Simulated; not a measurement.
A set of 12 reactions (ligand exchange), with CCSD(T)/CBS values in kJ/mol:

```csv
reaction,ΔE
`[NH2][Ge]([F])([F])[Cl]` + NH₃ → `[NH2][Ge]([NH2])([F])[F]` + HCl,38.2
`[GeH3][GeH2][GeH2][GeH2][GeH3]` + CH₃OH → `C[O][GeH3]` + `[GeH3][GeH2][GeH2][GeH3]`,21.6
`C=C[SiH2][AlH2]` + `[AlH2][SH]` → `C=C[SiH2][S][AlH2]` + `[AlH3]`,-66.4
`[OH][Ga]([Br])[O][SiH3]` + `CN[SiH](O)O` → `CN([SiH3])[SiH](O)O` + `[OH][Ga]([OH])[Br]`,49.5
`CC(=O)O[SiH2]F` + `[SiH3]S` → `F[SiH2]S[SiH3]` + `CC(=O)O`,27.0
`CB(F)[SiH2]F` + `CC(=O)O` → `CB(F)OC(C)=O` + `F[SiH3]`,-143.0
`CC[Si](F)(F)F` + HBr → `F[Si](F)(F)Br` + `CC`,-75.8
`NC(F)([SiH3])[SiH3]` + `O[SiH](F)F` → `F[SiH](F)O[SiH3]` + `NC(F)[SiH3]`,-122.7
`O[P]([AlH2])[SiH3]` + `C=C[SiH2]S` → `C=C[SiH2][S][AlH2]` + `OP[SiH3]`,-83.9
`CB(N)[SiH2][SiH3]` + `O[SiH](F)[SiH3]` → `F[SiH]([SiH3])O[SiH3]` + `CB(N)[SiH3]`,-94.4
`CSBS` + HCl → `SBCl` + CH₃SH,-1.0
`C[SiH2]N(C)[SiH3]` + CH₃OH → `CO[SiH2]C` + `CN[SiH3]`,-32.9
```

Gas-phase electronic energies from the program, PBE0-D4/def2-TZVP geometries. CBS: MP2 limit from def2 TZ/QZ plus the TZ coupled-cluster correction, frozen cores. This one scheme is used for every species. Functionals use def2-TZVPP. B3LYP here is the variant with VWN-RPA as its local correlation; programs differ in this. For Br, Ga, Ge outer-core shells are correlated without core-valence functions, which leaves a few kJ/mol of doubt a bond. Scalar relativity is left out up to krypton. One conformer a species, not always the lowest.

(1) Give the mean, mean absolute and largest difference (level minus CCSD(T)/CBS, kJ/mol) for: PBE-D4, B3LYP-D4, ωB97X-V, B2PLYP, PBE, HF/def2-TZVPP, MP2/def2-TZVPP, SCS-MP2/def2-TZVPP, CCSD(T)/def2-TZVPP, HF/def2-QZVPP, MP2/def2-QZVPP, HF/CBS(def2), MP2/CBS(def2), CCSD/CBS(def2). (Estimate.)

The largest T1 diagnostic in the set is 0.015, for `CC(=O)O` (customary mark 0.02).

CCSD(T)/CBS is a level of theory with its own doubt, and the functionals carry their triple-zeta basis error, so these figures describe this set and don't rank the functionals.

## Answers

(1) The calculation gave: 
```json
{"level": "PBE-D4", "mean": "7.5", "mean absolute": "11.7", "largest": "26.3"}
{"level": "B3LYP-D4", "mean": "0.5", "mean absolute": "2.4", "largest": "5.0"}
{"level": "ωB97X-V", "mean": "0.1", "mean absolute": "2.9", "largest": "-8.3"}
{"level": "B2PLYP", "mean": "-1.4", "mean absolute": "4.3", "largest": "-10.7"}
{"level": "PBE", "mean": "7.2", "mean absolute": "11.1", "largest": "26.4"}
{"level": "HF/def2-TZVPP", "mean": "-8.9", "mean absolute": "16.3", "largest": "-35.7"}
{"level": "MP2/def2-TZVPP", "mean": "-2.6", "mean absolute": "3.0", "largest": "-9.4"}
{"level": "SCS-MP2/def2-TZVPP", "mean": "-3.7", "mean absolute": "5.1", "largest": "-11.6"}
{"level": "CCSD(T)/def2-TZVPP", "mean": "0.4", "mean absolute": "1.9", "largest": "4.5"}
{"level": "HF/def2-QZVPP", "mean": "-9.6", "mean absolute": "17.4", "largest": "-38.5"}
{"level": "MP2/def2-QZVPP", "mean": "-3.1", "mean absolute": "3.6", "largest": "-12.1"}
{"level": "HF/CBS(def2)", "mean": "-9.7", "mean absolute": "17.5", "largest": "-38.8"}
{"level": "MP2/CBS(def2)", "mean": "-3.0", "mean absolute": "3.8", "largest": "-13.7"}
{"level": "CCSD/CBS(def2)", "mean": "-1.0", "mean absolute": "2.3", "largest": "-6.0"}
```

Wall times of runs on species here (2 to 17 atoms): PBE-D4/def2-TZVPP single point (44 runs), 0.25 to 24 s each on 2 to 6 threads, plus one NVIDIA H100 GPU for 5 of the runs; B3LYP-D4/def2-TZVPP single point (44 runs), 0.25 to 18 s each on 2 to 6 threads, plus one NVIDIA H100 GPU for 5 of the runs; wB97X-V/def2-TZVPP single point (44 runs), 0.6 to 19 s each on 2 to 6 threads, plus one NVIDIA H100 GPU for 5 of the runs; MP2/def2-QZVPP single point (33 runs), 3.6 to 43 s each on 2 to 6 threads, plus one NVIDIA H100 GPU for 6 of the runs; PBE0-D4/def2-TZVP relaxation (44 runs), 0.65 s to 7.6 min each on 2 to 6 threads, plus one NVIDIA H100 GPU for 6 of the runs; PBE0-D4/def2-TZVP vibrational analysis (36 runs), 1.5 s to 8.5 min each on 2 to 4 threads, plus one NVIDIA H100 GPU for 3 of the runs. They ran on various AMD EPYC, Arm Neoverse and Intel Xeon processors (where recorded). Some hosts and some GPUs were shared, and the program was a development build.
